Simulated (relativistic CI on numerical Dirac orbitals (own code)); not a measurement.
Level scheme of Cf²⁴⁺

These numbers are calculated, not measured: Dirac-Coulomb-Breit CI, KLI orbitals optimised for each configuration, model QED (radiative potential, 1s self-energy scaled to tabulated hydrogen-like ionisation energies), unscaled Slater integrals (own radial code, finite nucleus).

CI space (outside the closed core [Kr] 4d10 4f14): 5s2 5p6 5d6, 5s2 5p6 5d5 5f, 5s2 5p5 5d7, 5s2 5p6 5d5 6s, 5s2 5p6 5d5 5g, 5s 5p6 5d7, 5s2 5p5 5d6 5f, 5s2 5p6 5d5 6p, 5s2 5p6 5d4 5f 6s, 5s2 5p6 5d4 6s 6p, 5s2 5p5 5d6 5g, 5s 5p6 5d6 5f, 5s2 5p6 5d5 7s, 5s2 5p6 5d5 8s, 5s2 5p6 5d4 6s2, 5s2 5p6 5d3 5f 6s2, 5s2 5p6 5d3 5g 6s2, 5s2 5p5 5d4 5f 6s2, 5p6 5d8, 5p5 5d9, 5p5 5d8 5f. Double excitations out of closed p, d and f shells are left out; levels of such configurations are missing from the list, as are those of other unlisted configurations, and high levels can miss mixing partners. These lack a partner that the ground configuration has and come out too high: 5s2 5p5 5d6 5g.

The lowest level is 5s2 5p6 5d6 3F_4, with 39 % of that term; Hund's rules for 5s2 5p6 5d6 give 5D with J = 4, of which the calculation keeps J, while another term leads.

```tsv
No.	Configuration	Term	J	E (eV)	%	Next component (%)	jj configuration (%)
1	5s2 5p6 5d6	3F	4	0.0000	39	33 5D	5d5/2^2 (96)
2	5s2 5p6 5d6	3P	2	2.0314	39	21 3D	5d5/2^2 (96)
3	5s2 5p6 5d6	3P	0	7.0224	52	29 1S	5d5/2^2 (89)
4	5s2 5p6 5d6	5D	3	13.3550	64	22 3F	5d3/2^3 5d5/2^3 (96)
5	5s2 5p6 5d6	5D	4	13.8740	43	23 3H	5d3/2^3 5d5/2^3 (95)
6	5s2 5p6 5d6	5D	1	14.7655	49	29 3P	5d3/2^3 5d5/2^3 (96)
7	5s2 5p6 5d6	3G	5	15.9931	60	39 3H	5d3/2^3 5d5/2^3 (99)
8	5s2 5p6 5d6	3H	6	16.0836	66	33 1I	5d3/2^3 5d5/2^3 (98)
9	5s2 5p6 5d6	3F	2	17.8590	49	23 1D	5d3/2^3 5d5/2^3 (96)
10	5s2 5p6 5d6	3D	3	18.2144	29	28 3G	5d3/2^3 5d5/2^3 (97)
11	5s2 5p6 5d6	3P	0	20.4822	69	24 1S	5d3/2^3 5d5/2^3 (87)
12	5s2 5p6 5d6	3P	1	21.6161	62	30 3D	5d3/2^3 5d5/2^3 (95)
13	5s2 5p6 5d6	3D	2	21.8705	34	19 3P	5d3/2^3 5d5/2^3 (89)
14	5s2 5p6 5d6	1G	4	21.8935	41	28 3G	5d3/2^3 5d5/2^3 (94)
15	5s2 5p6 5d6	3F	3	22.4167	56	36 1F	5d3/2^3 5d5/2^3 (98)
16	5s2 5p6 5d6	5D	2	28.7391	59	29 3P	5d3/2^2 5d5/2^4 (95)
17	5s2 5p6 5d6	5D	0	29.7150	61	38 1S	5d3/2^2 5d5/2^4 (95)
18	5s2 5p6 5d6	3H	4	30.4271	41	38 3F	5d3/2^2 5d5/2^4 (98)
19	5s2 5p6 5d6	5D	3	31.1471	28	25 3D	5d3/2^2 5d5/2^4 (93)
20	5s2 5p6 5d6	3H	5	31.4660	60	39 3G	5d3/2^2 5d5/2^4 (99)
21	5s2 5p6 5d6	1I	6	32.4854	66	33 3H	5d3/2^2 5d5/2^4 (99)
22	5s2 5p6 5d6	3F	3	33.1035	42	39 3G	5d3/2^2 5d5/2^4 (97)
23	5s2 5p6 5d6	3D	1	33.7598	48	44 3P	5d3/2^2 5d5/2^4 (94)
24	5s2 5p6 5d6	1G	4	34.5087	53	29 3G	5d3/2^2 5d5/2^4 (95)
25	5s2 5p6 5d6	3F	2	34.7911	34	30 3P	5d3/2^2 5d5/2^4 (95)
26	5s2 5p6 5d6	3F	2	38.1376	66	20 3P	5d3/2^2 5d5/2^4 (97)
27	5s2 5p6 5d6	3F	4	38.9318	63	30 1G	5d3/2^2 5d5/2^4 (97)
28	5s2 5p6 5d6	1D	2	43.6250	79	8 3P	5d3/2^2 5d5/2^4 (96)
29	5s2 5p6 5d6	3P	1	46.1670	63	36 5D	5d3/2 5d5/2^5 (97)
30	5s2 5p6 5d6	1S	0	48.2414	77	19 3P	5d3/2^2 5d5/2^4 (90)
```

Energies count from the lowest computed level. Filled j subshells are mostly left out of the jj labels.

The mean weight of the leading LS term, summed over parents, in these 30 levels is 53 %, and that of the leading jj configuration (from the same eigenvectors) 95 %, so jj coupling describes them better and the LS labels are nominal.

At this charge energies of transitions that change n are usually good to better than 1 %, and those within a shell (Δn = 0) to a few per cent. Terms inside the open d or f shell come out 10 to 20 % too wide with unscaled integrals.

LS names give the leading component of a level, which can be under half, so a name can repeat, a term be missing and a line seem to break the LS rules.

Time and hardware: the calculation behind this took 14 s of wall time on one thread of Intel Xeon 6975P-C (Granite Rapids). The host was shared, so the time is rough.
